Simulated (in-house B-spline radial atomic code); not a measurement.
Successive ionisation energies of einsteinium; each step leads to the configuration of the next row (after the last: [Kr] 4d10 4f14 5s1). Dirac energy differences include first-order Breit, QED and recoil terms. NIST's values go from ground level to ground level; the uncertainty of those that are theory runs from under 0.1 % in few-electron ions to several per cent in heavy many-electron ones. Computed with an all-electron radial atomic-structure program (B-spline basis): Dirac-Hartree-Fock, average of the configuration, finite nuclei.

```
  ion           configuration  ionisation energy (eV)  tabulated value (eV)    tabulated kind  computed minus tabulated (eV)  highest orbital  largest mean radius (bohr)
Es27+           [Xe] 4f14 5d4                   779.5                   790  tabulated theory                          -10.5            5d5/2                     0.67346
Es28+           [Xe] 4f14 5d3                   813.8                   824  tabulated theory                          -10.2            5d5/2                     0.66808
Es29+           [Xe] 4f14 5d2                       ?                     ?  tabulated theory                              ?                ?                           ?
Es30+           [Xe] 4f14 5d1                   883.6                   895  tabulated theory                          -11.4            5d5/2                     0.65767
Es31+               [Xe] 4f14                  1092.4                  1060  tabulated theory                           32.4            5p3/2                     0.61426
Es32+  [Kr] 4d10 4f14 5s2 5p5                  1130.4                  1100  tabulated theory                           30.4            5p3/2                     0.61008
Es33+  [Kr] 4d10 4f14 5s2 5p4                  1168.8                  1140  tabulated theory                           28.8            5p3/2                     0.60639
Es34+  [Kr] 4d10 4f14 5s2 5p3                       ?                     ?  tabulated theory                              ?                ?                           ?
Es35+  [Kr] 4d10 4f14 5s2 5p2                       ?                     ?  tabulated theory                              ?                ?                           ?
Es36+  [Kr] 4d10 4f14 5s2 5p1                  1285.9                  1360  tabulated theory                          -74.1            5p3/2                     0.59572
Es37+      [Kr] 4d10 4f14 5s2                  1481.6                  1480  tabulated theory                            1.6            5s1/2                     0.53327
```

(1) Fill in the row of Es29+.

(2) Fill in the row of Es34+.

(3) Fill in the row of Es35+.

Where a p, d or f electron is removed, the computed value is a mean over both j, so it misses the tabulated one by a part of the spin-orbit splitting; averaging over terms and missing correlation add to the gap, relatively most at low charge.

## Answers

(1) ionisation energy (eV): 848.5; tabulated value (eV): 861; computed minus tabulated (eV): -12.5; highest orbital: 5d5/2; largest mean radius (bohr): 0.66282.

(2) ionisation energy (eV): 1207.5; tabulated value (eV): 1180; computed minus tabulated (eV): 27.5; highest orbital: 5p3/2; largest mean radius (bohr): 0.60277.

(3) ionisation energy (eV): 1246.6; tabulated value (eV): 1310; computed minus tabulated (eV): -63.4; highest orbital: 5p3/2; largest mean radius (bohr): 0.59922.

Cost: 12 timed runs behind this needed 0.84 to 2.1 s of wall time each (median 1 s), on one thread (processor not recorded).
